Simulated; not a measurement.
Task: Charge is removed step by step from the 5s1/2 level of the osmium ion Os3+, starting from [Xe] 4f14 5d5. Method: Dirac Kohn-Sham, PBE, spin-unpolarised, spherical densities, finite nucleus; open shells fill j = l - 1/2 first; Fermi nuclear charge, rms radius 5.4126 fm; computed with a radial shooting solver on a logarithmic mesh with Libxc functionals. At the starting occupation the eigenvalue is -121.49 eV. Estimate the energy to remove one whole electron from this level, the eigenvalue at the end, and how far E(n) bends from a straight line.

Result: Delta-SCF 130.36 eV; final eigenvalue -139.42 eV; the deviation from the straight line is -2.243 eV at 0.5 electron removed, the largest on the grid computed. Slater's transition state (half an electron removed) gives 130.31 eV. Integrating minus the eigenvalue over the occupation (Janak's theorem) gives 130.36 eV. The mean slope of the eigenvalue, de/dn, is 17.9 eV per electron.

Time and hardware: 11 timed runs behind this took 0.15 s of wall time each, on one thread (processor not recorded).
